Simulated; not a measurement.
`N[SiH]1C[SiH2]1` + H₂O → `O[SiH]1C[SiH2]1` + NH₃ at 500 K and 1 bar (formal hydrolysis of the Si–N bond).

Isolated molecules relaxed with PBE0-D4/def2-TZVP; ΔE leaves out vibrations. CBS: MP2 limit from def2 TZ/QZ plus the TZ coupled-cluster correction, frozen cores. This one scheme is used for every species. Each species was taken in one conformer, which may not be the lowest. Close contacts that the SMILES don't draw, and that count in the energies: H···Si 1.63 Å in `O[SiH]1C[SiH2]1`.

```csv
species,CCSD(T)/CBS energy (Eh),H − E (kJ/mol),S (J/(mol·K))
`N[SiH]1C[SiH2]1`,-675.11134,250.8,404.5
H₂O,-76.37941,73.2,206.3
`O[SiH]1C[SiH2]1`,-694.98847,216.8,382.3
NH₃,-56.50880,108.2,211.8
```

H − E and S are ideal-gas, rigid-rotor, harmonic terms from PBE0-D4/def2-TZVP, for one conformer and one mirror image of each species. 1 Eh = 2625.50 kJ/mol, R = 8.31446 J/(mol·K).

Problem. By hand: ΔE, ΔH, ΔS and ΔG.

Solution. ΔE = (-694.98847) + (-56.50880) − (-675.11134) − (-76.37941) = -0.00652 Eh = -17.1 kJ/mol. Δ(H − E) = 216.8 + 108.2 − 250.8 − 73.2 = 1.0, so ΔH = -16.1 kJ/mol. ΔS = 382.3 + 211.8 − 404.5 − 206.3 = -16.7 J/(mol·K). ΔG = -16.1 − 500 × (-16.7)/1000 = -7.8 kJ/mol.

Problem. By hand: the equilibrium constant, and the temperature at which ΔG would vanish if ΔH and ΔS stayed fixed.

Solution. log₁₀ K = −ΔG/(RT ln 10) = 0.8. ΔG = 0 at ΔH/ΔS = 964 K, though so small a ΔS makes that figure unsure.

TΔS isn't small against ΔH here. A doubt of 5 kJ/mol in ΔE shifts log₁₀ K by 0.5 here. Other conformers and mirror images would add mixing entropy, several J/(mol·K) or more a flexible species. These are equilibria of isolated gas molecules and say nothing of rates. Largest T1 diagnostic: 0.014 (customary marks: 0.02 for closed shells, 0.045 for open ones).

Wall times of runs on species here (3 to 11 atoms): PBE0-D4/def2-TZVP relaxation (4 runs), 0.8 to 36 s each; PBE0-D4/def2-TZVP vibrational analysis (4 runs), 0.8 s to 2.3 min each. They ran on 2 threads of various AMD EPYC, Arm Neoverse and Intel Xeon processors (where recorded). Some hosts were shared with other jobs. The program was a development build.
